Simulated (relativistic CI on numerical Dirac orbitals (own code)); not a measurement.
Level scheme of Am94+

Method of calculation: Dirac equation for one electron, model QED (radiative potential, 1s self-energy scaled to tabulated hydrogen-like ionisation energies) (own radial code, finite nucleus).

Configuration list: 1s, 2s, 2p, 3s, 3p, 3d, 4s, 4p, 4d, 4f, 5s, 5p, 5d, 5f, 5g, 6s, 6p, 6d. Levels of other configurations are missing.

The lowest level is 1s 2S_1/2, with 100 % of that term; Hund's rules for 1s give 2S with J = 1/2, in agreement.

| No. | Configuration | Term | J | E (eV) | % | Landé g |
| --- | --- | --- | --- | --- | --- | --- |
| 1 | 1s | 2S | 1/2 | 0 | 100 | 1.632 |
| 2 | 2p | 2P° | 1/2 | 105152 | 100 | 0.569 |
| 3 | 2s | 2S | 1/2 | 105243 | 100 | 1.906 |
| 4 | 2p | 2P° | 3/2 | 110487 | 100 | 1.268 |
| 5 | 3p | 2P° | 1/2 | 126337 | 100 | 0.625 |
| 6 | 3s | 2S | 1/2 | 126364 | 100 | 1.961 |
| 7 | 3d | 2D | 3/2 | 127925 | 100 | 0.770 |
| 8 | 3p | 2P° | 3/2 | 127929 | 100 | 1.304 |
| 9 | 3d | 2D | 5/2 | 128324 | 100 | 1.173 |
| 10 | 4p | 2P° | 1/2 | 133510 | 100 | 0.643 |
| 11 | 4s | 2S | 1/2 | 133522 | 100 | 1.980 |
| 12 | 4d | 2D | 3/2 | 134171 | 100 | 0.783 |
| 13 | 4p | 2P° | 3/2 | 134173 | 100 | 1.317 |
| 14 | 4f | 2F° | 5/2 | 134340 | 100 | 0.841 |
| 15 | 4d | 2D | 5/2 | 134341 | 100 | 1.185 |
| 16 | 4f | 2F° | 7/2 | 134421 | 100 | 1.128 |
| 17 | 5p | 2P° | 1/2 | 136732 | 100 | 0.652 |
| 18 | 5s | 2S | 1/2 | 136738 | 100 | 1.988 |
| 19 | 5d | 2D | 3/2 | 137066 | 100 | 0.789 |
| 20 | 5p | 2P° | 3/2 | 137067 | 100 | 1.323 |
| 21 | 5f | 2F° | 5/2 | 137153 | 100 | 0.847 |
| 22 | 5d | 2D | 5/2 | 137153 | 100 | 1.190 |
| 23 | 5g | 2G | 7/2 | 137194 | 100 | 0.879 |
| 24 | 5f | 2F° | 7/2 | 137194 | 100 | 1.133 |
| 25 | 5g | 2G | 9/2 | 137218 | 100 | 1.102 |
| 26 | 6p | 2P° | 1/2 | 138443 | 100 | 0.656 |
| 27 | 6s | 2S | 1/2 | 138446 | 100 | 1.993 |
| 28 | 6d | 2D | 3/2 | 138634 | 100 | 0.792 |
| 29 | 6p | 2P° | 3/2 | 138634 | 100 | 1.327 |
| 30 | 6d | 2D | 5/2 | 138684 | 100 | 1.193 |

Energies count from the lowest computed level; ° marks odd parity.

Run time: a run of the calculation behind this needed 1.2 s (wall time) on one thread (processor not recorded).
